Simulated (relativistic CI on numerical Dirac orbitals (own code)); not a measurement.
Md²⁵⁺: q coefficients and field-shift factors

Calculated at this level of theory: Dirac-Coulomb-Breit CI, KLI orbitals optimised for each configuration, derivatives by finite differences, unscaled Slater integrals, QED left out (own radial code, finite nucleus).

CI space (outside the closed core [Kr] 4d10 4f14): 5s2 5p6 5d8, 5s2 5p6 5d7 5f, 5s2 5p5 5d9, 5s2 5p4 5d10, 5s2 5p6 5d7 6s, 5s 5p6 5d9, 5s2 5p6 5d7 6p, 5s2 5p6 5d6 6s2. Levels of other configurations are missing.

With x = (α/α₀)² − 1 an excitation energy changes as ω = ω₀ + qx; K = 2q/ω₀ is the relative enhancement. Terms are leading LS components, so labels can repeat. The field-shift factor is F = δν/δ⟨r²⟩ for the transition from the lowest level.

Lowest level 5s2 5p6 5d8 3F_4.

```tsv
Level	ω₀ (cm⁻¹)	q (cm⁻¹)	F (GHz/fm²)
5s2 5p6 5d8 1D_2	17292	-933.7	1.23
5s2 5p6 5d8 3P_0	57975	2833	4.61
5s2 5p6 5d8 3F_3	143753	150200	29.2
5s2 5p6 5d8 3P_2	163373	151100	30.8
5s2 5p6 5d8 3P_1	172415	150700	32.6
5s2 5p6 5d8 1G_4	178186	148400	31.4
5s2 5p6 5d8 3F_2	303583	301300	58.5
5s2 5p6 5d8 1S_0	355590	300800	60.8
5s2 5p5 5d9 1D°_2	1176923	168000	114
5s2 5p5 5d9 3F°_4	1179283	182600	114
5s2 5p5 5d9 3D°_3	1182358	124000	112
5s2 5p6 5d7 5f 3G°_4	1206680	-2282	107
5s2 5p6 5d7 5f 5G°_5	1209035	-3357	108
5s2 5p6 5d7 5f 3P°_2	1217725	-7268	108
5s2 5p6 5d7 5f 5G°_6	1221758	510.1	109
5s2 5p6 5d7 5f 3D°_1	1223015	57050	110
5s2 5p6 5d7 5f 3F°_2	1228045	-1864	108
5s2 5p6 5d7 5f 3F°_3	1228915	24980	111
5s2 5p6 5d7 5f 3I°_7	1229463	-9477	108
5s2 5p6 5d7 5f 3G°_4	1238350	-6221	109
5s2 5p6 5d7 5f 3F°_3	1243859	-4457	110
5s2 5p6 5d7 5f 3H°_6	1248055	11460	115
5s2 5p6 5d7 5f 5I°_8	1250218	16320	117
```

At this charge energies of transitions that change n are usually good to better than 1 %, and those within a shell (Δn = 0) to a few per cent. Terms inside the open d or f shell come out 10 to 20 % too wide with unscaled integrals.

Q: Which transition from the lowest level has the largest |K|?

A: 5s2 5p6 5d8 3F_3 at 143753 cm⁻¹, K = 2.09.
